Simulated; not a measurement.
**A substitution series on Ge: CH3 to Cl**

On one Ge centre that keeps H, n of the CH3 ligands are replaced by Cl. The HOMO–LUMO gap y in eV at wB97X-V/def2-TZVPP. Shapes, held fixed at every level: PBE0-D4/def2-TZVP. Programs: an electronic-structure code.

| molecule | n | y (eV) |
| --- | --- | --- |
| GeH(CH3)3 | 0 | 13.52 |
| GeH(CH3)2Cl | 1 | 13.34 |
| GeH(CH3)Cl2 | 2 | ? |
| GeHCl3 | 3 | 12.64 |

Question: Fit y = c + s·n to the known rows and predict GeH(CH3)Cl2.

Answer: 
1. Means of the 3 rows: n = 1.33333, y = 13.167.
2. Σ(Δn)² = 4.6667, Σ(Δn·Δy) = -1.4067, so the slope is -1.4067/4.6667 = -0.30143.
3. Intercept: 13.167 − (-0.30143) × 1.33333 = 13.569. The largest residual of the fit is 0.072.
4. GeH(CH3)Cl2: 13.569 + (-0.30143) × 2 = 12.97 eV.

The run gave 13.01 eV, so the prediction is off by -0.04 eV, within the scatter of the fit. The step per swap changes from -0.18 to -0.37 eV along the series, so a line misses the bend. Other levels give for GeH(CH3)Cl2: PBE-D4/def2-TZVPP 6.07; B3LYP-D4/def2-TZVPP 7.86; r2SCAN0-D4/def2-TZVPP 8.82 eV. Orbital gaps aren't excitation energies, and the LUMO depends on the basis. Relativity is left out for Ge unless named.

Timing: 16 timed runs behind this (inputs of 5 to 14 atoms) took 0.8 to 13 s of wall time each (median 4 s), on 2 to 4 threads of various AMD EPYC, Arm Neoverse and Intel Xeon processors (where recorded). Some hosts were shared with other jobs. The program was a development build.
